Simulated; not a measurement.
Reactions of CH₆GeO₂Si, SMILES `[GeH3][CH]1O[SiH2]O1`.

Program: an electronic-structure code. Geometries: PBE0-D4/def2-TZVP. ΔE: electronic, gas phase. CCSD(T)/CBS is the MP2 limit (def2-TZVPP, def2-QZVPP) plus CCSD(T) − MP2 in def2-TZVPP, frozen cores. This one scheme is used for every species, atoms too. DFT in def2-TZVPP. B3LYP here is the variant with VWN-RPA as its local correlation; programs differ in this. No spin–orbit coupling; open shells (•) take unrestricted orbitals. Spin–orbit coupling would lower the free atoms: a little for C, O, Si; clearly for Ge. Bonds to Ge are less sure, by a few kJ/mol each and by 10 to 20 or more in all where they break to atoms, as the def2 sets lack core-valence functions. Scalar relativity is left out up to krypton. Each species was taken in one conformer, which may not be the lowest.

```
                                                                  reaction  B3LYP-D4 (kcal/mol)  HF/CBS(def2) (kcal/mol)  MP2/CBS(def2) (kcal/mol)  ωB97M-V (kcal/mol)
    `[GeH3][CH]1O[SiH2]O1` + `[SiH3]S` → `[SiH3][S][GeH3]` + `C1O[SiH2]O1`                -19.0                    -22.5                     -20.4               -19.2
                         `[GeH3][CH]1O[SiH2]O1` → `C1O[SiH2]O1` + `[GeH2]`                 29.8                     23.3                      37.3                31.2
                        `[GeH3][CH]1O[SiH2]O1` + H₂ → `C1O[SiH2]O1` + GeH₄                -12.0                    -20.4                     -10.2               -12.5
                     `[GeH3][CH]1O[SiH2]O1` → C• + Ge• + 6 H• + 2 O• + Si•                901.2                    638.5                     926.9               908.0
               `[GeH3][CH]1O[SiH2]O1` + H₂S → `[SH][GeH3]` + `C1O[SiH2]O1`                -17.1                    -22.0                     -17.6               -17.5
                            `[GeH3][CH]1O[SiH2]O1` → `C1O[SiH2][GeH2][O]1`                 -9.9                     -7.5                      -7.4                -7.9
`[GeH3][CH]1O[SiH2]O1` + `C=C[SiH2]N` → `C=C[SiH2][GeH3]` + `NC1O[SiH2]O1`                  3.5                      5.0                       5.8                 4.0
    `[GeH3][CH]1O[SiH2]O1` + `CC(=O)O` → `CC(=O)[O][GeH3]` + `C1O[SiH2]O1`                -14.7                    -20.2                     -15.1               -15.0
            `[GeH3][CH]1O[SiH2]O1` + `OCS` → `OC[S][GeH3]` + `C1O[SiH2]O1`                -19.1                    -21.3                     -19.8               -18.9
                        `[GeH3][CH]1O[SiH2]O1` → `[OH][GeH]1[CH2]O[SiH2]1`                 -2.7                      3.1                      -2.8                -1.1
```

Give the CCSD(T)/CBS values in the same order. (Best estimate.)

Computed: -19.2, 33.6, -11.5, 911.8, -16.9, -8.2, 4.4, -14.7, -18.8, -2.3 kcal/mol.

Largest T1 diagnostic: 0.015, for `CC(=O)O`.

Wall-clock times of runs on species here (2 to 12 atoms): PBE0-D4/def2-TZVPP single point (18 runs), 0.05 to 6.5 s each on 2 to 4 threads; B97M-V/def2-TZVPP single point (12 runs), 0.15 to 21 s each on 2 to 4 threads; CCSD(T)/def2-QZVPP single point (4 runs), 0.15 to 33 s each on 2 threads; PBE0-D4/def2-TZVP relaxation (18 runs), 0.15 to 74 s each on 2 to 4 threads; MP2/def2-QZVPP single point (14 runs), 5.5 to 51 s each on 2 to 4 threads; CCSD(T)/def2-TZVPP single point (18 runs), 0.1 s to 6.6 min each on 2 to 4 threads. They ran on various Arm Neoverse and Intel Xeon processors (where recorded). Some hosts were shared, so the times are rough. The program was a development build.
